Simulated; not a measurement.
Reactions of H6O2SSi2, SMILES `O[SiH](O)S[SiH3]`.

Computed with an electronic-structure code on PBE0-D4/def2-TZVP structures; ΔE is electronic, products minus reactants. CCSD(T)/CBS adds triple-zeta CCSD(T) − MP2 to the extrapolated MP2 energy (def2 sets, frozen cores). This one scheme is used for every species. Functionals use def2-TZVPP. No spin–orbit coupling; open shells (•) take unrestricted orbitals. For Ga, Ge outer-core shells are correlated without core-valence functions, which leaves a few kJ/mol of doubt a bond. Scalar relativity is left out up to krypton. Each species was taken in one conformer, which may not be the lowest.

```csv
reaction,r2SCAN-D4 (kcal/mol),CCSD(T)/CBS(def2) (kcal/mol)
`O[SiH](O)S[SiH3]` + `[NH2][GeH2][OH]` → `[OH][GeH2][NH][SiH](O)O` + `[SiH3]S`,-5.6,-6.5
`O[SiH](O)S[SiH3]` + `[OH][GeH]([F])[SH]` → `[OH][GeH]([F])[S][SiH3]` + `O[SiH](O)S`,0.9,0.4
`O[SiH](O)S[SiH3]` + `N[SiH](F)F` → `O[SiH](O)N[SiH](F)F` + `[SiH3]S`,-0.9,-1.4
`O[SiH](O)S[SiH3]` + dimethylamine → `CN(C)[SiH3]` + `O[SiH](O)S`,5.9,5.0
`O[SiH](O)S[SiH3]` + `O[SiH](O)S` → `O[SiH](O)S[SiH](O)O` + `[SiH3]S`,-2.9,-2.4
`O[SiH](O)S[SiH3]` + `O=C[SiH](O)Cl` → `O=C[SiH](Cl)O[SiH3]` + `O[SiH](O)S`,-7.9,-9.3
`O[SiH](O)S[SiH3]` + `[OH][GaH][F]` → `[F][GaH][O][SiH3]` + `O[SiH](O)S`,-8.3,-9.3
`O[SiH](O)S[SiH3]` + `[SiH3]`• → `O[SiH](O)S[SiH2]`• + SiH₄,-2.4,-1.8
`O[SiH](O)S[SiH3]` + `[CH3]`• → `O[SiH](O)S[SiH2]`• + CH₄,-18.2,-17.5
`O[SiH](O)S[SiH3]` + `C[SiH2]O` → `C[SiH](O)[SiH](O)O` + `[SiH3]S`,22.3,22.4
```

Largest T1 diagnostic: 0.015, for `[OH][GaH][F]`.

Wall-clock times of runs on species here (4 to 14 atoms): PBE0-D4/def2-TZVPP single point (23 runs), 0.25 to 17 s each on 2 to 4 threads, plus one NVIDIA H100 GPU for 4 of the runs; PBE0-D4/def2-TZVP vibrational analysis (17 runs), 1.7 s to 3.4 min each on 2 to 4 threads, plus one NVIDIA H100 GPU for one of the runs. They ran on various AMD EPYC, Arm Neoverse and Intel Xeon processors (where recorded). Some hosts and some GPUs were shared with other jobs. The program was a development build.
